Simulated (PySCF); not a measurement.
The same groups moved round the core (quinoline methyl). Isolated molecules, 0 K electronic values unless said otherwise. Strings in code marks are SMILES.

Computed with TPSSh-D3(BJ)/def2-TZVP // B3LYP-D3(BJ)/def2-SVP (PySCF 2.14.0). Excitations are Tamm–Dancoff values on a coarser integration grid. The basis has no diffuse functions, so Rydberg states are missing or too high.

```csv
species,T1 excitation (TDA) (eV),dipole moment (D),S1–T1 gap (TDA) (eV),LUMO (eV),HOMO (eV)
`c12ccc(C)nc2cccc1`,3.10,1.71,1.02,-1.83,-6.13
`Cc1ccc2cccnc2c1`,3.07,1.97,1.04,-1.87,-6.11
`Cc1cccc2ncccc12`,2.96,2.39,1.09,-1.94,-6.05
`c12cc(cnc2cccc1)C`,3.06,2.14,1.05,-1.85,-6.11
```
